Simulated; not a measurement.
Consider the cleavage of the Si–Si bond: `C=C[Si](N)(O)[SiH3]` + NH₃ → `C=C[Si](N)(N)O` + SiH₄.

Program: an electronic-structure code. Geometries: PBE0-D4/def2-TZVP. ΔE: electronic, gas phase. CBS: MP2 limit from def2 TZ/QZ plus the TZ coupled-cluster correction, frozen cores. This one scheme is used for every species. DFT in def2-TZVPP. B3LYP here is the variant with VWN-RPA as its local correlation; programs differ in this. Each species was taken in one conformer, which may not be the lowest.

```json
{"level": "ωB97M-V", "ΔE (kJ/mol)": "-83.8"}
{"level": "PBE", "ΔE (kJ/mol)": "-60.6"}
{"level": "B3LYP", "ΔE (kJ/mol)": "-79.1"}
{"level": "SCS-MP2/def2-TZVPP", "ΔE (kJ/mol)": "-87.9"}
{"level": "CCSD(T)/def2-TZVPP", "ΔE (kJ/mol)": "-80.9"}
{"level": "HF/def2-QZVPP", "ΔE (kJ/mol)": "-98.6"}
{"level": "HF/CBS(def2)", "ΔE (kJ/mol)": "-98.6"}
{"level": "MP2/CBS(def2)", "ΔE (kJ/mol)": "-83.3"}
```

Problem. What does CCSD(T)/CBS give? (Estimate.)

Solution. The calculation gave: -78.6 kJ/mol. The listed levels differ from it by -5.2, 18.0, -0.5, -9.3, -2.3, -20.0, -20.0, -4.7 kJ/mol.

Largest T1 diagnostic among the species: 0.012.

From PBE to PBE0 (25 % exact exchange), in def2-TZVPP and without D4, ΔE moves by −7.4 kJ/mol. In def2-TZVPP, CCSD(T) changes the Hartree–Fock value by +17.0 kJ/mol (the triples alone add +2.8 kJ/mol) and MP2 changes it by +12.3 kJ/mol.

CCSD(T)/CBS has its own doubt, a few kJ/mol and more with outer-core shells, so smaller differences from it don't rank the levels.

Wall times of runs on species here (4 to 15 atoms): PBE0-D4/def2-TZVPP single point (4 runs), 0.45 to 2.5 s each on 2 threads, plus one NVIDIA H100 GPU for 2 of the runs; PBE0-D4/def2-TZVP relaxation (4 runs), 2 to 42 s each on 2 threads, plus one NVIDIA H100 GPU for 2 of the runs. The processor was AMD EPYC 7R13 (where recorded). Some hosts and some GPUs were shared with other jobs. The program was a development build.
